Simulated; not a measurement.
Born–Oppenheimer molecular dynamics of C2H7AlFN (12 atoms, charge 0, multiplicity 1). It starts from a relaxed structure.

The calculation used RKS PBE0/STO-3G.

| Item | Value |
| --- | --- |
| ensemble | NVE (velocity Verlet) |
| time step | 1 fs |
| steps asked | 127 |
| starting velocities drawn for | 500 K |
| seed | 289697 |

First frame:

```xyz
12
Properties=species:S:1:pos:R:3
N -1.322 0.490 1.108
C -0.248 -0.366 0.519
Al 1.558 0.372 0.389
C -0.257 -0.542 -1.032
F 1.063 -0.017 -1.398
H -1.258 1.431 0.636
H -2.252 0.122 0.764
H -0.325 -1.360 0.985
H 2.720 -0.534 0.652
H 1.694 1.864 0.399
H -0.289 -1.586 -1.411
H -1.006 0.070 -1.578
```

Q: What does the run give?

A: The run went to its last step.

```yaml
steps_done: 127
time_covered: 127 fs
mean_temperature_over_the_second_half: 249 K
spread_of_the_potential_energy_over_the_second_half: 5.4 meV per atom
mean_potential_energy_of_the_second_half_above_the_start: 27.8 meV per atom
```

The conserved energy stayed within 1.5 meV per atom of its start (net change 1.5 meV per atom), so the integration is sound. Over the second half the temperature averaged 0.50 of the 500 K drawn at the start: a run that starts near a minimum puts about half its kinetic energy into the potential. A run of 0.13 ps of so small a system gives no equilibrium averages. Limits of this set-up: minimal basis.

Q: What happens to the structure?

A: The same pairs are bonded in the first frame and the last. Pairs count as bonded within 1.25 times the sum of covalent radii (0.12 Å more for H–H). The details hang on the random start.

Q: How do temperature and energy run in time?

A: 
```tsv
time (fs)	T (K)	potential energy less start (eV)	conserved less start (meV/atom)
0	500	0.000	0.00
4	306	0.261	0.91
8	145	0.476	1.39
12	169	0.442	1.12
16	255	0.323	0.51
20	290	0.276	0.38
24	213	0.381	0.84
28	236	0.353	1.01
32	297	0.274	0.99
36	263	0.315	0.79
40	204	0.390	0.62
44	182	0.419	0.63
48	224	0.365	0.72
52	278	0.297	0.86
56	254	0.328	0.88
60	248	0.335	0.70
64	302	0.265	0.70
68	297	0.274	0.95
72	204	0.395	1.03
76	196	0.402	0.76
80	275	0.297	0.51
84	305	0.261	0.76
88	266	0.317	1.22
92	253	0.331	0.96
96	258	0.317	0.36
100	227	0.358	0.42
104	222	0.368	0.76
108	159	0.458	1.38
112	208	0.391	1.22
116	315	0.243	0.37
120	271	0.302	0.48
124	254	0.326	0.68
```

Run time: 12 min on 1 CPU thread of a shared host.
